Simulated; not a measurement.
Values are calculated unless marked as measured or tabulated.
All-electron atom: neutral berkelium in [Rn] 5f9 7s2 (the NIST ground configuration). Code: a radial shooting solver on a logarithmic mesh with Libxc functionals. Model: scalar-relativistic Kohn-Sham, r2SCAN, spin-polarised, spherical densities, finite nucleus; open shells are filled with parallel spins first (spin-orbit coupling, left out, can overturn this in heavy ions); meta-GGA in the generalised Kohn-Sham scheme; Fermi nuclear charge, rms radius 5.82 fm (estimated from 0.836 A^(1/3) + 0.57 fm).

Radial electron density D(r) = 4 pi r^2 rho(r):

| r (bohr) | D(r) (e/bohr) | spin D(r) |
|---|---|---|
| 0.002325 | 74.52 | 0.0000671 |
| 0.003227 | 99.06 | 0.0000775 |
| 0.004516 | 123.5 | 0.0000684 |
| 0.006319 | 139.9 | 0.0000128 |
| 0.008772 | 141.5 | -0.000125 |
| 0.01227 | 130.3 | -0.000394 |
| 0.01718 | 125.2 | -0.000839 |
| 0.02384 | 148.5 | -0.00155 |
| 0.03337 | 187.1 | -0.00286 |
| 0.04669 | 185.6 | -0.00331 |
| 0.06481 | 154.7 | 0.0149 |
| 0.0907 | 174.3 | 0.138 |
| 0.1269 | 178.9 | 0.541 |
| 0.1762 | 122.6 | 1.14 |
| 0.2465 | 136.0 | 1.15 |
| 0.345 | 107.7 | 0.162 |
| 0.4789 | 51.82 | 0.499 |
| 0.6702 | 44.90 | 3.51 |
| 0.9378 | 27.45 | 5.00 |
| 1.312 | 14.95 | 3.29 |
| 1.822 | 7.108 | 1.18 |
| 2.549 | 2.176 | 0.247 |
| 3.567 | 0.8439 | 0.0341 |
| 4.952 | 0.3864 | -0.0145 |
| 6.929 | 0.08294 | -0.00984 |
| 9.697 | 0.005692 | -0.00128 |
| 13.46 | 0.0001086 | -0.0000337 |

D(r) has 4 maxima, at r = 0.00766, 0.0392, 0.111, 0.269 bohr, and minima at 0.0159, 0.0691, 0.192 bohr, inside which lie 1.82, 10.76, 30.15 electrons.

Cost: the run behind this took 0.5 s of wall time on one thread (processor not recorded).
